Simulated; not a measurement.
A set of 12 reactions (ligand exchange), with CCSD(T)/CBS values in kJ/mol:

| reaction | ΔE |
| --- | --- |
| `[AlH2][CH2][SiH3]` + `N=C(O)[SiH3]` → `N=C([SiH3])O[SiH3]` + `[CH3][AlH2]` | -71.6 |
| `C[SiH2][Te]B(O)O` + `FC(F)(F)S` → `OB(O)SC(F)(F)F` + `C[SiH2][TeH]` | -16.3 |
| `B[NH][AlH][O]C` + `[NH2][AlH2]` → `B[NH][AlH2]` + `C[O][AlH][NH2]` | -2.2 |
| `NB(O)CO` + H₂Se → `NB(O)[SeH]` + CH₃OH | -49.8 |
| `BN[SiH3]` + `[OH][In]([OH])[SH]` → `[OH][In]([SH])[O][SiH3]` + `BN` | -68.0 |
| `[SiH3]NB[SeH]` + H₂Se → `[SeH][SeH]` + `BN[SiH3]` | 68.2 |
| `BCS[SiH](F)Cl` + `CNC` → `BN(C)C` + `CS[SiH](F)Cl` | -137.3 |
| `O=CO[SiH3]` + `ClB[SeH]` → `[SiH3][Se]BCl` + `O=CO` | 20.9 |
| `[SiH3]S[SiH2]S[SiH3]` + `C=CN[SiH2]Cl` → `C=CN([SiH3])[SiH2]Cl` + `[SiH3]S[SiH2]S` | 31.9 |
| `C=C=C[SiH2]C` + `[NH2][AlH2]` → `C[SiH2][NH][AlH2]` + `C=C=C` | -40.9 |
| `N[BH][SnH3]` + `O[SiH3]` → `[SiH3][O][SnH3]` + `BN` | -39.7 |
| `C=C([SiH3])C=S` + `[OH][Al]([Cl])[Cl]` → `[SiH3][O][Al]([Cl])[Cl]` + `C=CC=S` | -122.3 |

Calculated with an electronic-structure code (gas phase, PBE0-D4/def2-TZVP geometries, no zero-point term in ΔE). CBS: MP2 limit from def2 TZ/QZ plus the TZ coupled-cluster correction, frozen cores. This one scheme is used for every species. DFT in def2-TZVPP. B3LYP here is the variant with VWN-RPA as its local correlation; programs differ in this. def2 core potentials past Kr. For In, Se, Sn, Te outer-core shells are correlated without core-valence functions, which leaves a few kJ/mol of doubt a bond. Scalar relativity is left out up to krypton. Each species was taken in one conformer, which may not be the lowest. Close contacts that the SMILES don't draw, and that count in the energies: S···B 2.11 Å in `BCS[SiH](F)Cl`.

Problem. Give the mean, mean absolute and largest difference (level minus CCSD(T)/CBS, kJ/mol) for: PBE-D4, PBE0-D4, B3LYP-D4, ωB97X-V, PBE, HF/def2-TZVPP, MP2/def2-TZVPP, SCS-MP2/def2-TZVPP, CCSD/def2-TZVPP, CCSD(T)/def2-TZVPP, HF/def2-QZVPP, MP2/def2-QZVPP, MP2/CBS(def2), CCSD/CBS(def2). (Estimate.)

Solution. The program gave:
```json
{"level": "PBE-D4", "mean": "5.1", "mean absolute": "9.3", "largest": "14.0"}
{"level": "PBE0-D4", "mean": "3.3", "mean absolute": "6.6", "largest": "11.1"}
{"level": "B3LYP-D4", "mean": "-2.5", "mean absolute": "4.1", "largest": "-11.3"}
{"level": "ωB97X-V", "mean": "-0.5", "mean absolute": "2.4", "largest": "-6.7"}
{"level": "PBE", "mean": "4.6", "mean absolute": "9.0", "largest": "13.9"}
{"level": "HF/def2-TZVPP", "mean": "-11.2", "mean absolute": "13.8", "largest": "-32.7"}
{"level": "MP2/def2-TZVPP", "mean": "0.5", "mean absolute": "2.5", "largest": "6.3"}
{"level": "SCS-MP2/def2-TZVPP", "mean": "-2.4", "mean absolute": "3.6", "largest": "-6.0"}
{"level": "CCSD/def2-TZVPP", "mean": "-1.4", "mean absolute": "3.1", "largest": "-6.1"}
{"level": "CCSD(T)/def2-TZVPP", "mean": "0.0", "mean absolute": "1.6", "largest": "-3.7"}
{"level": "HF/def2-QZVPP", "mean": "-11.9", "mean absolute": "14.7", "largest": "-35.1"}
{"level": "MP2/def2-QZVPP", "mean": "0.3", "mean absolute": "2.5", "largest": "-6.2"}
{"level": "MP2/CBS(def2)", "mean": "0.5", "mean absolute": "2.9", "largest": "-6.7"}
{"level": "CCSD/CBS(def2)", "mean": "-1.5", "mean absolute": "1.9", "largest": "-5.2"}
```

The largest T1 diagnostic in the set is 0.016, for `C=C([SiH3])C=S` (customary mark 0.02).

CCSD(T)/CBS is a level of theory with its own doubt, and the functionals carry their triple-zeta basis error, so these figures describe this set and don't rank the functionals.

Wall times of runs on species here (3 to 14 atoms): PBE-D4/def2-TZVPP single point (44 runs), 0.7 to 7 s each on 2 to 4 threads, plus one NVIDIA H100 GPU for 4 of the runs; B3LYP-D4/def2-TZVPP single point (44 runs), 0.8 to 9.5 s each on 2 to 4 threads, plus one NVIDIA H100 GPU for 4 of the runs; wB97X-V/def2-TZVPP single point (44 runs), 1.3 to 17 s each on 2 to 4 threads, plus one NVIDIA H100 GPU for 4 of the runs; PBE0-D4/def2-TZVP relaxation (44 runs), 3.3 to 83 s each on 2 to 4 threads, plus one NVIDIA H100 GPU for 5 of the runs; CCSD(T)/def2-TZVPP single point (44 runs), 1.4 s to 6.4 min each on 2 to 4 threads, plus one NVIDIA H100 GPU for 6 of the runs; CCSD(T)/def2-QZVPP single point (8 runs), 7.5 s to 8 min each on 2 to 4 threads, plus one NVIDIA H100 GPU for one of the runs. They ran on various AMD EPYC, Arm Neoverse and Intel Xeon processors (where recorded). Some hosts and some GPUs were shared with other jobs. The program was a development build.
